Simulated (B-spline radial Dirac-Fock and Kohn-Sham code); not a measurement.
How the binding energies of Pa¹¹⁺ add up

System: protactinium as Pa¹¹⁺, [Xe] 4f14 5d10 6s2; nuclear rms radius 5.6995 fm (A = 231).

The run's input, task.json:

```json
{"items": [{
  "Z": 91,
  "q": 11,
  "cfg": [[1, 0, 2], [2, 0, 2], [2, 1, 6], [3, 0, 2], [3, 1, 6], [3, 2, 10], [4, 0, 2], [4, 1, 6], [4, 2, 10], [4, 3, 14], [5, 0, 2], [5, 1, 6], [5, 2, 10], [6, 0, 2]],
  "A": 231,
  "rrms": 5.6995,
  "do": ["binding"]
}]}
```

Launch: `python xray_run.py task.json out`

Level of theory: Dirac-Fock ΔSCF + Breit + QED; a radial atomic solver. No correlation. Energies are counted from the vacuum level.

All terms are in eV, carry their sign (relaxation lowers the binding energy) and add up to the binding energy; ⟨r⟩ is the mean radius of the orbital in the initial state.

```tsv
subshell	−ε (Koopmans)	relaxation	Breit	QED	binding energy	⟨r⟩ (bohr)
K (1s)	113572.2	-98.08	-461.83	-246.21	112766.0	0.014
L1 (2s)	21439.5	-56.63	-56.92	-40.41	21285.5	0.057
L2 (2p1/2)	20644.0	-62.37	-94.20	-2.92	20484.5	0.047
L3 (2p3/2)	17014.3	-56.52	-50.79	-5.18	16901.8	0.057
M1 (3s)	5593.4	-29.75	-11.18	-9.51	5543.0	0.149
M2 (3p1/2)	5232.9	-31.31	-18.92	-0.96	5181.7	0.141
M3 (3p3/2)	4390.2	-28.11	-9.48	-1.37	4351.2	0.159
M4 (3d3/2)	3820.5	-31.75	-8.27	0.68	3781.2	0.137
M5 (3d5/2)	3649.9	-30.69	-5.43	0.26	3614.0	0.142
N1 (4s)	1577.1	-11.19	-2.53	-2.50	1560.9	0.325
N2 (4p1/2)	1414.1	-11.34	-4.40	-0.18	?	0.324
N3 (4p3/2)	1192.6	-9.72	-1.88	-0.30	1180.7	0.359
N4 (4d3/2)	931.6	-9.95	-1.35	0.21	920.5	0.356
N5 (4d5/2)	890.5	-9.46	-0.68	0.11	880.4	0.367
N6 (4f5/2)	546.3	-10.20	0.02	0.19	536.3	0.358
N7 (4f7/2)	535.9	-9.94	0.31	0.15	526.4	0.364
O1 (5s)	480.8	-2.43	-0.56	-0.60	477.2	0.684
O2 (5p1/2)	415.1	-2.30	-0.94	-0.02	411.8	0.712
O3 (5p3/2)	362.9	-1.80	-0.35	-0.05	360.7	0.783
O4 (5d3/2)	262.4	-1.50	-0.18	0.06	260.8	0.864
O5 (5d5/2)	254.3	-1.36	-0.05	0.04	253.0	0.889
P1 (6s)	187.1	-0.30	-0.15	-0.16	186.5	1.366
```

Task: Which binding energy belongs in the row of N2 (4p1/2)?

Result: 1398.1 eV, the sum of the terms in that row (to rounding).

For the deepest level, K (1s), the Breit terms make up -0.410 % of the binding energy, QED -0.218 % and orbital relaxation -0.087 %.

Spin-orbit splittings: 2p 3582.7 eV, 3p 830.5 eV, 3d 167.1 eV, 4p 217.4 eV, 4d 40.10 eV, 4f 9.96 eV, 5p 51.11 eV, 5d 7.80 eV.

Going to the tabulated ground configuration of the next ion removes an electron from P1 (6s), computed at 186.5 eV. NIST lists 187 ± 2.5 eV as the ionisation energy of this species (theoretical), +0.48 eV from the computed value, within the stated uncertainty.
